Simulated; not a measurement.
The numbers below are computed, except where a source is named.
Species: Cf I. Configuration: [Rn] 5f9.5 7s2 7p0.5 (fractional occupations, a model configuration).

Level of theory: scalar-relativistic Kohn-Sham, BLYP, spin-polarised, spherical densities, point nucleus; open shells are filled with parallel spins first (spin-orbit coupling, left out, can overturn this in heavy ions) (a radial shooting solver on a logarithmic mesh with Libxc functionals).

Energy parts (hartree):
part                       energy
total                 -32947.1453
kinetic                40022.5512
electron-nucleus      -84570.7386
Hartree                12132.5751
exchange-correlation    -531.5330

Orbitals (lengths in bohr, moments of r in powers of bohr; r(max) is where P^2 peaks):
orbital,occ.,eigenvalue (hartree),<r^2>,r(max)
1s up,1,-4992.413,0.0002169,0.007183
1s down,1,-4992.413,0.0002169,0.007183
2s up,1,-956.8404,0.003215,0.04360
2s down,1,-956.8397,0.003215,0.04360
2p up,3,-774.3791,0.002991,0.03806
2p down,3,-774.3784,0.002991,0.03806
3s up,1,-246.4603,0.02063,0.1240
3s down,1,-246.4388,0.02063,0.1240
3p up,3,-196.6170,0.02278,0.1286
3p down,3,-196.5942,0.02278,0.1286
3d up,5,-157.8837,0.01909,0.1055
3d down,5,-157.8657,0.01908,0.1055
4s up,1,-65.12706,0.09395,0.2754
4s down,1,-65.11309,0.09396,0.2754
4p up,3,-48.91007,0.1119,0.2978
4p down,3,-48.89852,0.1119,0.2978
4d up,5,-34.16736,0.1212,0.3003
4d down,5,-34.15445,0.1212,0.3003
4f up,7,-19.07010,0.1159,0.2576
4f down,7,-19.04950,0.1158,0.2577
5s up,1,-14.95649,0.3876,0.5630
5s down,1,-14.89058,0.3864,0.5624
5p up,3,-9.80409,0.4997,0.6299
5p down,3,-9.71958,0.4980,0.6290
5d up,5,-4.81786,0.6783,0.7041
5d down,5,-4.71953,0.6768,0.7027
5f up,7,-0.30378,1.654,0.8686
5f down,2.5,-0.21133,1.787,0.8686
6s up,1,-2.21701,1.863,1.181
6s down,1,-2.13158,1.890,1.184
6p up,3,-1.00719,3.004,1.432
6p down,3,-0.94784,3.096,1.443
7s up,1,-0.18735,15.43,3.111
7s down,1,-0.17571,15.92,3.154
7p up,0.5,-0.05132,39.50,4.713
7p down,0,-0.04442,42.78,4.838

The highest occupied level is 7p up at -1.397 eV. Summed over all electrons, <r^2> = 103.8 bohr^2, which gives a Langevin (diamagnetic) susceptibility term of -82.2 x 10^-6 cm^3/mol.

Run time: the calculation behind this took 0.45 s of wall time on one thread (processor not recorded).
